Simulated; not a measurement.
C13H13ClS⁻, that is methyldiphenylsulfonium chloride with one electron more. Total charge -1; doublet. Geometry r2SCAN-D4/def2-SVP; atoms count from 1.

```xyz
28

C     1.901   -1.158   -1.169
S     1.264    0.394   -0.429
C    -0.086    0.916   -1.339
C    -1.113    0.014   -1.805
C    -2.200    0.517   -2.504
C    -2.336    1.893   -2.781
C    -1.321    2.783   -2.320
C    -0.230    2.317   -1.616
C     0.642   -0.368    1.168
C    -0.637   -0.006    1.597
C    -1.080   -0.445    2.848
C    -0.233   -1.205    3.664
C     1.053   -1.531    3.221
C     1.512   -1.121    1.962
H     1.120   -1.930   -1.144
H     2.812   -1.467   -0.582
H     2.170   -0.896   -2.202
H    -1.035   -1.056   -1.594
H    -2.972   -0.181   -2.850
H    -3.198    2.269   -3.338
H    -1.403    3.856   -2.526
H     0.543    3.010   -1.264
H    -1.273    0.609    0.951
H    -2.091   -0.190    3.187
H    -0.578   -1.540    4.648
H     1.724   -2.120    3.856
H     2.539   -1.393    1.624
Cl    4.506   -1.970    0.741
```

The highest occupied level of the relaxed charge -1 doublet lies above zero (up to 0.14 eV). By energy differences its removal costs 0.68 eV (each at its own geometry, to the charge 0 singlet, at PBE0-D4/def2-SVP); self-interaction error and the lack of diffuse functions both raise the level. In the doublet geometry the species has come apart into loosely held pieces.

**Question.** Estimate the Mulliken populations from the PBE0/def2-SVP orbitals of the program.

**Answer.** 
```
atom  charge (e)  spin (α − β)
  C1       -0.13          0.04
  S2        0.17          0.11
  C3       -0.22          0.15
  C4       -0.02          0.30
  C5       -0.03         -0.17
  C6       -0.08          0.43
  C7       -0.05         -0.07
  C8        0.02          0.13
  C9       -0.13          0.11
 C10        0.00         -0.01
 C11       -0.04          0.01
 C12       -0.01          0.00
 C13       -0.05          0.01
 C14        0.03          0.00
 H15        0.07          0.00
 H16        0.11          0.00
 H17        0.07          0.00
 H18       -0.01         -0.02
 H19       -0.02          0.01
 H20       -0.03         -0.02
 H21       -0.02          0.00
 H22       -0.01         -0.01
 H23        0.05          0.00
 H24        0.00          0.00
 H25        0.00          0.00
 H26        0.02          0.00
 H27        0.01          0.00
Cl28       -0.69          0.00
```
Mulliken values and Mayer orders depend strongly on the basis.

**Question.** Where does the spin sit?

**Answer.** Summed by element: C 0.93, S 0.11, H -0.03, Cl 0.00, of 1 unpaired in all. Largest on single atoms: C6 0.43, C4 0.30, C5 -0.17.

**Question.** And the Mayer bond orders between bonded heavy atoms (over 0.3)?

**Answer.** C1–S2 0.88 (1.83 Å); S2–C3 1.14 (1.71 Å); S2–C9 0.74 (1.88 Å); C3–C4 1.16 (1.44 Å); C3–C8 1.22 (1.43 Å); C4–C5 1.51 (1.39 Å); C5–C6 1.32 (1.41 Å); C6–C7 1.23 (1.43 Å); C7–C8 1.57 (1.38 Å); C9–C10 1.43 (1.40 Å); C9–C14 1.39 (1.40 Å); C10–C11 1.40 (1.40 Å); C11–C12 1.38 (1.40 Å); C12–C13 1.38 (1.40 Å); C13–C14 1.42 (1.40 Å).
